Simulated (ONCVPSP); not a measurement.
# Scattering properties, ONCV potential for Sm (Z = 62)

samarium, optimised norm-conserving Vanderbilt (ONCV), made with ONCVPSP 4.0.1 (PBE, scalar-relativistic). Core [Kr] 4d10, reference 4f6 5s2 5p6 (charge +2). Waves: 5s: rc 2.20 bohr, ncon 4, nbas 7, qcut 6 1/bohr, 2 projectors, debl 1.9 Ha; 5p: rc 2.05 bohr, ncon 4, nbas 8, qcut 6.3 1/bohr, 2 projectors, debl 3.9 Ha; d scattering state at 0.09 Ha: rc 1.90 bohr, ncon 5, nbas 8, qcut 4.5 1/bohr, 3 projectors, debl 1.4 Ha; 4f: rc 1.25 bohr, ncon 4, nbas 8, qcut 15 1/bohr, local. Local part: the f channel. Core correction: Teter function, fcfact 2.5, rcfact 1.75.

In the s channel the program set the typed energies aside and used -2.082, 0.050 Ha. In the d channel the program set the typed energies aside and used 0.050, 1.450, 2.850 Ha.

The phase is arctan(r·R′/R) of the radial function R(r), unwrapped; energies in Ha, scanned from -4 to 5 Ha. A pole is an energy at which the radial function vanishes at the test radius. The pseudo phase is shifted by a multiple of π to meet the all-electron one at the reference energy, and phase errors are pseudo minus all-electron; the curves can meet again beyond the range given. Levels narrower than the energy grid can be missing from the lists of poles.

```csv
channel,radius (bohr),reference energy (Ha),"poles, all-electron","poles, pseudo",unbroken range about the reference energy with phases within 0.05 rad,phase error 1 Ha above the reference energy (rad)
s,2.24,-2.08,"-1.80, 3.48","-1.80, 3.32",below 4.2,-0.000
p,2.08,-1.34,-0.58,-0.58,the whole range,-0.000
d,1.92,0.05,1.63,"-2.77, 1.63",above -2.7,+0.000
f,1.27,-0.58,0.38,0.49,-1.2 to 1.0,+0.026
```

Note: ghosts flagged at negative energy: s at -494.9 eV, p at -142.0 eV, d at -74.9 eV (a further GHOST(-) flag falls on a real empty level of the atom); GHOST(+) flagged for d at 206.3 eV. A true bound ghost makes a file unfit for plane-wave use.

Phases in the p channel:

| E (Ha) | all-electron | pseudo |
| --- | --- | --- |
| -3.98 | 1.292 | 1.292 |
| -3.74 | 1.270 | 1.270 |
| -3.50 | 1.244 | 1.244 |
| -3.26 | 1.210 | 1.210 |
| -3.02 | 1.165 | 1.164 |
| -2.78 | 1.099 | 1.099 |
| -2.54 | 0.996 | 0.996 |
| -2.30 | 0.814 | 0.814 |
| -2.06 | 0.443 | 0.442 |
| -1.82 | -0.260 | -0.260 |
| -1.58 | -0.903 | -0.903 |
| -1.34 | -1.226 | -1.226 |
| -1.10 | -1.391 | -1.391 |
| -0.86 | -1.491 | -1.491 |
| -0.62 | -1.561 | -1.562 |
| -0.38 | -1.617 | -1.617 |
| -0.14 | -1.665 | -1.666 |
| 0.10 | -1.712 | -1.713 |
| 0.34 | -1.762 | -1.762 |
| 0.58 | -1.819 | -1.819 |
| 0.82 | -1.891 | -1.891 |
| 1.06 | -1.990 | -1.991 |
| 1.30 | -2.144 | -2.145 |
| 1.54 | -2.408 | -2.410 |
| 1.78 | -2.879 | -2.881 |
| 2.02 | -3.492 | -3.493 |
| 2.26 | -3.936 | -3.936 |
| 2.50 | -4.182 | -4.182 |
| 2.74 | -4.324 | -4.324 |
| 2.98 | -4.414 | -4.414 |
| 3.22 | -4.477 | -4.477 |
| 3.46 | -4.522 | -4.523 |
| 3.70 | -4.558 | -4.558 |
| 3.94 | -4.586 | -4.587 |
| 4.18 | -4.610 | -4.611 |
| 4.42 | -4.630 | -4.631 |
| 4.66 | -4.647 | -4.649 |
| 4.90 | -4.663 | -4.665 |

Timing: the ONCVPSP run behind this took 4.1 s of wall time on one thread (processor not recorded).
